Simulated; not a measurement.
Rf I, configuration [Rn] 5f13 6d3 7s2 (not the ground configuration).

Method: Dirac Kohn-Sham, PBEsol, spin-unpolarised, spherical densities, point nucleus; open shells fill j = l - 1/2 first; computed with a radial shooting solver on a logarithmic mesh with Libxc functionals.

Energy parts (eV):
total: -1054971.07
kinetic: 1415599.51
electron-nucleus: -2838989.73
Hartree: 384676.94
exchange-correlation: -16257.79

Orbitals (lengths in bohr, moments of r in powers of bohr; <r^-3> diverges for s and p1/2):
| orbital | occ. | eigenvalue (eV) | <1/r> | <r^-3> |
|---|---|---|---|---|
| 1s1/2 | 2 | -157741.2 | 158.3 | - |
| 2s1/2 | 2 | -30950.19 | 41.23 | - |
| 2p1/2 | 2 | -29929.56 | 40.97 | - |
| 2p3/2 | 4 | -22722.89 | 26.31 | 55680 |
| 3s1/2 | 2 | -8108.539 | 14.67 | - |
| 3p1/2 | 2 | -7650.689 | 14.51 | - |
| 3p3/2 | 4 | -5937.359 | 10.61 | 14590 |
| 3d3/2 | 4 | -5260.735 | 10.51 | 2630 |
| 3d5/2 | 6 | -4943.458 | 9.846 | 1863 |
| 4s1/2 | 2 | -2212.976 | 6.267 | - |
| 4p1/2 | 2 | -2000.839 | 6.135 | - |
| 4p3/2 | 4 | -1527.445 | 4.800 | 4118 |
| 4d3/2 | 4 | -1206.225 | 4.631 | 715.2 |
| 4d5/2 | 6 | -1124.597 | 4.395 | 490.3 |
| 4f5/2 | 6 | -701.3420 | 4.168 | 129.6 |
| 4f7/2 | 8 | -678.1433 | 4.079 | 119.0 |
| 5s1/2 | 2 | -528.4313 | 2.863 | - |
| 5p1/2 | 2 | -439.1961 | 2.742 | - |
| 5p3/2 | 4 | -311.8512 | 2.226 | 1100 |
| 5d3/2 | 4 | -184.6243 | 2.011 | 166.8 |
| 5d5/2 | 6 | -166.0275 | 1.914 | 111.8 |
| 5f5/2 | 6 | -22.9769 | 1.450 | 18.11 |
| 5f7/2 | 7 | -19.8824 | 1.408 | 16.15 |
| 6s1/2 | 2 | -80.2861 | 1.209 | - |
| 6p1/2 | 2 | -52.2832 | 1.084 | - |
| 6p3/2 | 4 | -30.9127 | 0.8569 | 169.1 |
| 6d3/2 | 3 | -3.3236 | 0.5324 | 10.27 |
| 6d5/2 | 0 | -2.2712 | 0.4803 | 5.896 |
| 7s1/2 | 2 | -6.0405 | 0.3959 | - |

The highest occupied level is 6d3/2 at -3.324 eV. Summed over all electrons, <r^2> = 87.10 bohr^2, which gives a Langevin (diamagnetic) susceptibility term of -69 x 10^-6 cm^3/mol.

The calculation behind this needed 0.23 s of wall time on one thread (processor not recorded).
